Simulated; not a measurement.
Consider the formal exchange of groups at a B–Si bond: `[SiH3]B(Cl)Cl` + ethane → `CCB(Cl)Cl` + SiH₄.

Computed with an electronic-structure code on PBE0-D4/def2-TZVP structures; ΔE is electronic, products minus reactants. CBS: MP2 limit from def2 TZ/QZ plus the TZ coupled-cluster correction, frozen cores. This one scheme is used for every species. Functionals use def2-TZVPP. One conformer a species, not always the lowest.

`[SiH3]B(Cl)Cl`:

```xyz
7

Si    0.343   -0.543    0.637
B    -0.390    0.688   -0.787
Cl   -2.028    0.471   -1.347
Cl    0.562    1.971   -1.482
H    -0.508   -0.430    1.852
H     0.272   -1.945    0.142
H     1.749   -0.212    0.984
```

`CC`:

Cartesian coordinates in Å:
```
C 0.099 -0.662 -0.358
C -0.099 0.662 0.358
H 0.270 -1.477 0.350
H -0.775 -0.926 -0.958
H 0.960 -0.626 -1.031
H -0.270 1.477 -0.350
H 0.775 0.926 0.958
H -0.960 0.627 1.031
```

`CCB(Cl)Cl`:

Z-matrix (Å, degrees):
```
C
C 1 1.521
H 1 1.092 2 111.1
H 1 1.092 2 111.3 3 -120.2
H 1 1.092 2 111.3 3 120.2
B 2 1.557 1 117.6 3 -180.0
H 2 1.099 1 110.8 3 57.2
H 2 1.099 1 110.9 3 -57.1
Cl 6 1.753 2 119.9 1 179.9
Cl 6 1.749 2 122.6 1 -0.2
```

SiH₄:

Cartesian coordinates in Å:
```
Si 0.000 0.000 0.000
H 0.595 1.230 0.580
H -0.983 -0.571 0.955
H 1.072 -0.993 -0.260
H -0.684 0.334 -1.274
```

```csv
species,BHLYP-D4 energy (Eh)
`[SiH3]B(Cl)Cl`,-1236.65152
`CC`,-79.80524
`CCB(Cl)Cl`,-1024.57850
SiH₄,-291.88839
```

Work out ΔE.

ΔE = (-1024.57850) + (-291.88839) − (-1236.65152) − (-79.80524) = -0.01013 Eh = -0.28 eV. CCSD(T)/CBS gives -0.26 eV.

Largest T1 diagnostic among the species: 0.013.

Leaving LDA and LC-ωPBE aside and taking each functional with its dispersion term where it has one, the values, not all of them listed here, spread over 0.14 eV, from ωB97M-V to PBE-D4. LDA lies −0.11 eV from PBE without D4. From BLYP to BHLYP (50 % exact exchange), in def2-TZVPP and without D4, ΔE moves by −0.11 eV.

Wall-clock times of runs on species here (5 to 10 atoms): PBE-D4/def2-TZVPP single point (4 runs), 0.6 to 2.5 s each on 2 to 4 threads; LC-wPBE/def2-TZVPP single point (2 runs), 1.8 to 2.5 s each on 4 threads; wB97M-V/def2-TZVPP single point (4 runs), 2.2 to 12 s each on 2 to 4 threads; PBE0-D4/def2-TZVP vibrational analysis (4 runs), 9 s to 2.4 min each on 2 to 4 threads. The processor was Arm Neoverse V1 (where recorded). Some hosts were shared, and the program was a development build.
